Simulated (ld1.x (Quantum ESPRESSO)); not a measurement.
# Pseudopotential generation for boron (B): TM, PBE, non-relativistic.

The input file (ld1.x (Quantum ESPRESSO) 7.5):

```
&input
   title='B', zed=5., rel=0, dft='PBE', iswitch=3,
   config='[He] 2s2 2p1',
   nld=2, rlderiv=3.95, eminld=-3.0, emaxld=5.0, deld=0.02
 /
 &inputp
   pseudotype=2, tm=.true., lloc=-2, rcloc=1.80,
   nlcc=.false.,
   file_pseudopw='B.UPF', file_wfcaegen='ae.wfc', file_wfcncgen='nc.wfc', file_beta='beta', file_chi='chi'
 /
2
2S  1  0   2.00   0.00  1.40  1.40  0.0
2P  2  1   1.00   0.00  3.65  3.65  0.0
 &test
   configts(1)='2s2 2p1'
 /
```

Command:

```bash
ld1.x < B.in > B.out
```

The program printed (shortened: banner, matrices, multipoles, cross overlaps and the repeated all-electron block are left out):

```
Program LD1 v.7.5
     --------------------------- All-electron run ----------------------------

     B

     atomic number is  5.00
     dft =PBE   lsd =0 sic =0 latt =0  beta=0.20 tr2=1.0E-14
     Exchange-correlation= PBE
                           (   1   4   3   4   0   0   0)
     mesh =1059 r(mesh) = 101.04461 a.u. xmin = -7.00 dx = 0.01250
     1 Ry =  13.60569312 eV

     n l     nl                  e(Ry)          e(Ha)          e(eV)
     1 0     1S 1( 2.00)       -13.2693        -6.6346      -180.5377
     2 0     2S 1( 2.00)        -0.6937        -0.3469        -9.4387
     2 1     2P 1( 1.00)        -0.2652        -0.1326        -3.6089

     final scf error:  2.6E-15 reached in  36 iterations

     Etot =     -49.191483 Ry,     -24.595742 Ha,    -669.284223 eV

     Ekin =      48.993927 Ry,      24.496963 Ha,     666.596331 eV
     Encl =    -113.707858 Ry,     -56.853929 Ha,   -1547.074224 eV
     Eh   =      23.118008 Ry,      11.559004 Ha,     314.536527 eV
     Exc  =      -7.595560 Ry,      -3.797780 Ha,    -103.342857 eV

     normalization and overlap integrals

     s(1S/1S) =  1.000000  <r> =   0.3295  <r2> =    0.1475  r(max) =   0.2103
     s(2S/2S) =  1.000000  <r> =   1.9523  <r2> =    4.6007  r(max) =   1.5152
     s(2P/2P) =  1.000000  <r> =   2.3013  <r2> =    6.8884  r(max) =   1.5731

     ------------------------ End of All-electron run ------------------------

     --------------------- Generating NC pseudopotential ---------------------

      Generating local potential from pseudized AE potential:
      Matching radius rcloc =   1.8000
      Enforcing V''(0)=0 (lloc=-2)

      Local pseudo, rcloc= 1.805 Estimated cut-off energy=     9.18 Ry

      Wfc   2S  rcut= 1.406  Using Troullier-Martins method

      Wfc   2P  rcut= 3.635  Using Troullier-Martins method

     ------------------- End of pseudopotential generation -------------------

     Computing logarithmic derivative in   3.94257
     Computing logarithmic derivative in   3.94257
     Computing the partial wave expansion
     R is outside the sphere for l=    0 j= 0.00
     R is outside the sphere for l=    1 j= 0.00

     ---------------------- Testing the pseudopotential ----------------------

     B

     atomic number is  5.00   valence charge is  3.00
     dft =PBE   lsd =0 sic =0 latt =0  beta=0.20 tr2=1.0E-14
     mesh =1059 r(mesh) = 101.04461 xmin = -7.00 dx = 0.01250

     n l     nl             e AE (Ry)        e PS (Ry)    De AE-PS (Ry)
     1 0     2S   1( 2.00)       -0.69373       -0.69373       -0.00000
     2 1     2P   1( 1.00)       -0.26525       -0.26525       -0.00000

     eps = 7.9E-15  iter =  4

     Etot =     -49.191483 Ry,     -24.595742 Ha,    -669.284223 eV
     Etotps =    -5.127701 Ry,      -2.563851 Ha,     -69.765930 eV

     Ekin =       2.274003 Ry,       1.137001 Ha,      30.939384 eV
     Encl =      -9.686221 Ry,      -4.843111 Ha,    -131.787756 eV
     Ehrt =       3.934607 Ry,       1.967303 Ha,      53.533051 eV
     Ecxc =      -1.589667 Ry,      -0.794833 Ha,     -21.628515 eV
     Epseu=      -0.060423 Ry,      -0.030211 Ha,      -0.822094 eV

     ---------------------- End of pseudopotential test ----------------------
```

Generation and configuration tests took about 1.8 s on one core of a shared server CPU.

Transferability test of the new file with ld1.x, input:

```
&input
   title='B', zed=5., rel=0, dft='PBE', iswitch=2,
   config='[He] 2s2 2p1'
 /
 &test
   file_pseudo='B.UPF', nconf=8,
   configts(1)='2s2 2p1',
   configts(2)='2s2 2p0',
   configts(3)='2s1 2p0',
   configts(4)='2s2 2p0.5',
   configts(5)='2s2 2p1.3',
   configts(6)='2s1 2p2',
   configts(7)='2s0 2p3',
   configts(8)='2s1 2p1'
 /
```

```bash
ld1.x < B.test.in > B.test.out
```

Pseudopotential blocks of its output, shortened (energy terms left out; the distinct warnings before each block abridged to one line each):

```
     ---------------------- Testing the pseudopotential ----------------------

     n l     nl             e AE (Ry)        e PS (Ry)    De AE-PS (Ry)
     1 0     2S   1( 2.00)       -0.69373       -0.69373        0.00000
     2 1     2P   1( 1.00)       -0.26525       -0.26525        0.00000

     eps = 8.1E-16  iter =  4

     Etot =     -49.191483 Ry,     -24.595742 Ha,    -669.284224 eV
     Etotps =    -5.127702 Ry,      -2.563851 Ha,     -69.765935 eV

     ---------------------- End of pseudopotential test ----------------------

          ---------------------- Testing the pseudopotential ----------------------

     n l     nl             e AE (Ry)        e PS (Ry)    De AE-PS (Ry)
     1 0     2S   1( 2.00)       -1.43362       -1.41528       -0.01834  !
     2 1     2P   1( 0.00)       -0.98243       -0.94714       -0.03529  !

     eps = 7.4E-15  iter = 10

     Etot =     -48.587184 Ry,     -24.293592 Ha,    -661.062313 eV
     Etotps =    -4.535528 Ry,      -2.267764 Ha,     -61.708999 eV
     dEtot_ae =       0.604299 Ry
     dEtot_ps =       0.592174 Ry,   Delta E=       0.012125 Ry

     ---------------------- End of pseudopotential test ----------------------

          Warning: n=2, l=1 expected 0 nodes, found 1
     ---------------------- Testing the pseudopotential ----------------------

     n l     nl             e AE (Ry)        e PS (Ry)    De AE-PS (Ry)
     1 0     2S   1( 1.00)       -2.31269       -2.28279       -0.02990  !
     2 1     2P   1( 0.00)       -1.87355       -1.77752       -0.09602  !

     eps = 5.3E-15  iter = 10

     Etot =     -46.719206 Ry,     -23.359603 Ha,    -635.647182 eV
     Etotps =    -2.690905 Ry,      -1.345452 Ha,     -36.611626 eV
     dEtot_ae =       2.472277 Ry
     dEtot_ps =       2.436797 Ry,   Delta E=       0.035480 Ry

     ---------------------- End of pseudopotential test ----------------------

          ---------------------- Testing the pseudopotential ----------------------

     n l     nl             e AE (Ry)        e PS (Ry)    De AE-PS (Ry)
     1 0     2S   1( 2.00)       -1.03816       -1.03416       -0.00400
     2 1     2P   1( 0.50)       -0.59458       -0.58522       -0.00937  !

     eps = 1.3E-16  iter =  9

     Etot =     -48.979185 Ry,     -24.489592 Ha,    -666.395760 eV
     Etotps =    -4.917204 Ry,      -2.458602 Ha,     -66.901963 eV
     dEtot_ae =       0.212298 Ry
     dEtot_ps =       0.210498 Ry,   Delta E=       0.001800 Ry

     ---------------------- End of pseudopotential test ----------------------

          ---------------------- Testing the pseudopotential ----------------------

     n l     nl             e AE (Ry)        e PS (Ry)    De AE-PS (Ry)
     1 0     2S   1( 2.00)       -0.51857       -0.51809       -0.00048
     2 1     2P   1( 1.30)       -0.10171       -0.10246        0.00075

     eps = 6.2E-16  iter =  9

     Etot =     -49.245788 Ry,     -24.622894 Ha,    -670.023084 eV
     Etotps =    -5.182181 Ry,      -2.591090 Ha,     -70.507160 eV
     dEtot_ae =      -0.054305 Ry
     dEtot_ps =      -0.054479 Ry,   Delta E=       0.000174 Ry

     ---------------------- End of pseudopotential test ----------------------

          ---------------------- Testing the pseudopotential ----------------------

     n l     nl             e AE (Ry)        e PS (Ry)    De AE-PS (Ry)
     1 0     2S   1( 1.00)       -0.72874       -0.73880        0.01006  !
     2 1     2P   1( 2.00)       -0.29833       -0.30441        0.00609  !

     eps = 1.5E-15  iter = 12

     Etot =     -48.761922 Ry,     -24.380961 Ha,    -663.439745 eV
     Etotps =    -4.696106 Ry,      -2.348053 Ha,     -63.893780 eV
     dEtot_ae =       0.429561 Ry
     dEtot_ps =       0.431595 Ry,   Delta E=      -0.002034 Ry

     ---------------------- End of pseudopotential test ----------------------

          ---------------------- Testing the pseudopotential ----------------------

     n l     nl             e AE (Ry)        e PS (Ry)    De AE-PS (Ry)
     1 0     2S   1( 0.00)       -0.75779       -0.77812        0.02033  !
     2 1     2P   1( 3.00)       -0.32646       -0.33838        0.01192  !

     eps = 5.6E-15  iter =  9

     Etot =     -48.330970 Ry,     -24.165485 Ha,    -657.576343 eV
     Etotps =    -4.259066 Ry,      -2.129533 Ha,     -57.947540 eV
     dEtot_ae =       0.860513 Ry
     dEtot_ps =       0.868636 Ry,   Delta E=      -0.008123 Ry

     ---------------------- End of pseudopotential test ----------------------

          ---------------------- Testing the pseudopotential ----------------------

     n l     nl             e AE (Ry)        e PS (Ry)    De AE-PS (Ry)
     1 0     2S   1( 1.00)       -1.43947       -1.45297        0.01350  !
     2 1     2P   1( 1.00)       -0.98915       -0.98329       -0.00586  !

     eps = 4.2E-15  iter = 17

     Etot =     -48.136393 Ry,     -24.068196 Ha,    -654.928990 eV
     Etotps =    -4.066479 Ry,      -2.033240 Ha,     -55.327266 eV
     dEtot_ae =       1.055090 Ry
     dEtot_ps =       1.061223 Ry,   Delta E=      -0.006132 Ry

     ---------------------- End of pseudopotential test ----------------------
```
